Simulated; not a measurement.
Reaction (substitution at a C–Si bond): `C[SiH](C)OP` + `[CH2]1[NH][SnH2]1` → `C[N]1[CH2][SnH2]1` + `C[SiH2]OP`

Calculated with an electronic-structure code (gas phase, PBE0-D4/def2-TZVP geometries, no zero-point term in ΔE). CCSD(T)/CBS adds triple-zeta CCSD(T) − MP2 to the extrapolated MP2 energy (def2 sets, frozen cores). DFT in def2-TZVPP. def2 core potentials past Kr. For Sn outer-core shells are correlated without core-valence functions, which leaves a few kJ/mol of doubt a bond. Each species was taken in one conformer, which may not be the lowest.

`C[SiH](C)OP`:

Z-matrix (Å, degrees):
```
C
Si 1 1.857
H 1 1.093 2 110.8
H 1 1.092 2 110.9 3 -120.1
H 1 1.093 2 110.6 3 119.9
C 2 1.862 1 112.5 3 -58.9
O 2 1.663 1 106.1 3 61.5
H 2 1.491 1 110.4 3 178.8
H 6 1.093 2 111.1 1 57.2
H 6 1.094 2 110.6 1 -62.9
H 6 1.093 2 110.9 1 177.6
P 7 1.640 2 126.6 1 173.4
H 12 1.426 7 98.8 2 134.2
H 12 1.426 7 98.9 2 -132.6
```

`[CH2]1[NH][SnH2]1`:

```xyz
8

C    -0.881    0.597    0.493
N     0.163    1.050   -0.123
Sn    0.205   -1.506   -0.435
H    -0.946    0.439    1.573
H    -1.810    0.498   -0.069
H     0.951    1.166    0.515
H     0.499   -1.103   -2.112
H     1.819   -1.142    0.158
```

`C[N]1[CH2][SnH2]1`:

```xyz
11

C    -0.250   -0.303    1.387
N    -0.214   -0.707    0.000
C    -1.047   -0.152   -0.798
Sn    1.180    1.039   -1.546
H    -0.778    0.645    1.554
H    -0.764   -1.094    1.944
H     0.763   -0.231    1.780
H    -1.767    0.613   -0.482
H    -1.136   -0.533   -1.815
H     2.040   -0.410   -2.047
H     1.973    1.133    0.021
```

`C[SiH2]OP`:

Z-matrix (Å, degrees):
```
C
Si 1 1.859
H 1 1.093 2 110.9
H 1 1.092 2 111.1 3 -120.6
H 1 1.094 2 110.3 3 119.5
O 2 1.657 1 111.2 3 62.2
H 2 1.489 1 110.1 3 -59.1
H 2 1.483 1 111.3 3 179.2
P 6 1.643 2 126.6 1 -71.5
H 9 1.425 6 98.8 2 131.4
H 9 1.425 6 98.7 2 -135.4
```

| level | ΔE (eV) |
| --- | --- |
| ωB97M-V | 0.71 |
| SCS-MP2/def2-TZVPP | 0.64 |
| CCSD(T)/def2-TZVPP | 0.67 |
| HF/CBS(def2) | 0.55 |

Q: What does CCSD(T)/CBS give? (An estimate is asked.)

A: The calculation gave: +0.70 eV. The listed levels differ from it by 0.01, -0.06, -0.03, -0.15 eV.

Largest T1 diagnostic among the species: 0.016.

In def2-TZVPP, CCSD(T) changes the Hartree–Fock value by +0.12 eV (the triples alone add +0.01 eV) and MP2 changes it by +0.15 eV.

CCSD(T)/CBS has its own doubt, a few kJ/mol and more with outer-core shells, so smaller differences from it don't rank the levels.

Wall-clock times of runs on species here (8 to 14 atoms): PBE0-D4/def2-TZVPP single point (4 runs), 2.4 to 15 s each; B97M-V/def2-TZVPP single point (2 runs), 6 to 7.5 s each; wB97M-V/def2-TZVPP single point (4 runs), 8.6 to 31 s each; PBE0-D4/def2-TZVP relaxation (4 runs), 24 to 64 s each; CCSD(T)/def2-TZVPP single point (4 runs), 62 s to 9.3 min each; PBE0-D4/def2-TZVP vibrational analysis (2 runs), 87 s to 1.9 min each. They ran on 2 to 4 threads of various AMD EPYC and Arm Neoverse processors. The hosts were shared with other jobs. The program was a development build.
